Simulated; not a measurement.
Reaction (ligand exchange at the Si–C bond): `O[SiH2]/C=C\[SiH2]O` + `CO[SiH](O)O` → `CO[SiH](O)O[SiH2]O` + `C=C[SiH2]O`

Isolated molecules relaxed with PBE0-D4/def2-TZVP; ΔE leaves out vibrations. CCSD(T)/CBS is the MP2 limit (def2-TZVPP, def2-QZVPP) plus CCSD(T) − MP2 in def2-TZVPP, frozen cores. Functionals use def2-TZVPP. Each species was taken in one conformer, which may not be the lowest.

`O[SiH2]/C=C\[SiH2]O`:

Cartesian coordinates in Å:
```
O 0.423 0.261 -1.994
Si -0.786 1.075 -1.180
C -0.480 1.181 0.655
C 0.033 0.243 1.461
Si 0.566 -1.504 1.059
O 0.121 -2.009 -0.432
H 1.256 0.723 -2.101
H -0.867 2.468 -1.697
H -2.025 0.336 -1.511
H -0.745 2.141 1.104
H 0.158 0.509 2.515
H -0.079 -2.417 2.034
H 2.044 -1.563 1.262
H 0.382 -1.444 -1.174
```

`CO[SiH](O)O`:

Z-matrix (Å, degrees):
```
C
O 1 1.410
H 1 1.091 2 108.4
H 1 1.096 2 111.7 3 119.3
H 1 1.094 2 111.1 3 -119.3
Si 2 1.636 1 123.8 3 -168.4
O 6 1.634 2 105.6 1 174.9
O 6 1.631 2 114.3 1 -65.5
H 6 1.477 2 109.6 1 51.7
H 7 0.958 6 116.4 2 -25.2
H 8 0.959 6 117.5 2 -75.5
```

`CO[SiH](O)O[SiH2]O`:

Z-matrix (Å, degrees):
```
C
O 1 1.415
H 1 1.095 2 111.1
H 1 1.093 2 111.0 3 -121.5
H 1 1.091 2 108.2 3 119.0
Si 2 1.638 1 123.7 3 63.7
O 6 1.618 2 106.1 1 172.6
O 6 1.633 2 106.4 1 51.7
H 6 1.478 2 112.0 1 -68.5
Si 7 1.647 6 136.4 2 -7.8
H 8 0.958 6 118.8 2 -169.4
O 10 1.634 7 110.1 6 30.8
H 10 1.485 7 107.5 6 -91.3
H 10 1.478 7 108.8 6 148.7
H 12 0.964 10 114.1 7 -34.3
```

`C=C[SiH2]O`:

Z-matrix (Å, degrees):
```
Si
C 1 1.857
O 1 1.649 2 111.4
H 1 1.491 2 108.7 3 122.7
H 1 1.484 2 111.0 3 -117.5
C 2 1.330 1 122.9 3 6.6
H 2 1.090 1 118.9 3 -173.1
H 3 0.958 1 117.3 2 72.7
H 6 1.087 2 121.4 1 0.7
H 6 1.086 2 122.4 1 -179.7
```

```csv
level,ΔE (kJ/mol)
r2SCAN,-121.4
MP2/def2-QZVPP,-126.9
```

Q: What does CCSD(T)/CBS give? (Estimate.)

A: Computed: -126.0 kJ/mol. The listed levels differ from it by 4.6, -0.9 kJ/mol.

Largest T1 diagnostic among the species: 0.012.

From PBE to PBE0 (25 % exact exchange), in def2-TZVPP and without D4, ΔE moves by −8.5 kJ/mol. The D4 term adds +3.4 kJ/mol with B3LYP and +1.7 kJ/mol with PBE0; it sums over pairs of atoms, weighted by their polarisabilities, and B3LYP, whose exchange is more repulsive, gets the larger term. In def2-TZVPP, CCSD(T) changes the Hartree–Fock value by +25.8 kJ/mol (the triples alone add +4.5 kJ/mol) and MP2 changes it by +25.5 kJ/mol.

B3LYP here is the variant with VWN-RPA as its local correlation; programs differ in this.

CCSD(T)/CBS has its own doubt, a few kJ/mol and more with outer-core shells, so smaller differences from it don't rank the levels.

Wall times of runs on species here (10 to 15 atoms): PBE0-D4/def2-TZVPP single point (4 runs), 2.1 to 51 s each on 2 to 4 threads, plus one NVIDIA H100 GPU for 2 of the runs; MP2/def2-QZVPP single point (4 runs), 6.5 to 40 s each on 2 to 4 threads, plus one NVIDIA H100 GPU for 2 of the runs; PBE0-D4/def2-TZVP relaxation (4 runs), 35 to 77 s each on 2 to 4 threads, plus one NVIDIA H100 GPU for 2 of the runs; CCSD(T)/def2-TZVPP single point (4 runs), 15 s to 2.8 min each on 2 to 4 threads, plus one NVIDIA H100 GPU for 2 of the runs; PBE0-D4/def2-TZVP vibrational analysis (2 runs), 2.6 to 4 min each on 2 to 4 threads. The processor was AMD EPYC 7R13 (where recorded). Some hosts and some GPUs were shared, and the program was a development build.
